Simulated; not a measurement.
The numbers below are computed, except where a source is named.
These are the eigenvalues of the occupied orbitals of an atom or ion with whole-number occupations (Ry). Code: a radial shooting solver on a logarithmic mesh with Libxc functionals. Model: scalar-relativistic Kohn-Sham, r2SCAN, spin-polarised, spherical densities, finite nucleus; meta-GGA in the generalised Kohn-Sham scheme; Fermi nuclear charge, rms radius of each element as measured or else 0.836 A^(1/3) + 0.57 fm.

orbital  eigenvalue
1s up     -7494.550
1s down   -7494.457
2s up     -1405.557
2s down   -1405.537
2p up     -1194.502
2p down   -1194.445
3s up     -376.3997
3s down   -376.3688
3p up     -316.6484
3p down   -316.6064
3d up     -260.2026
3d down   -260.1552
4s up     -119.8025
4s down   -119.7126
4p up     -100.0553
4p down   -99.96815
4d up     -78.55613
4d down   -78.45314
4f up     -55.27311
4f down   -55.15224
5s up     -51.12533
5s down   -50.38842
5p up     -44.39744

Which element is it, and in what charge state? The configuration may be excited. Open shells, if any, are filled with parallel spins first.

Answer. Z = 87, francium, charge +22: Fr22+ in [Kr] 4d10 4f14 5s2 5p3. The list shows which subshells hold electrons but not how many an open one holds; the 1s level, -3747.3 hartree, gives Z - s = 86.6 by -(Z - s)^2/2, which with screening and relativity narrows Z to a few neighbours, and the depths of the outer levels then fix element, charge and occupations together.

The run behind this took 0.25 s on one thread (processor not recorded).
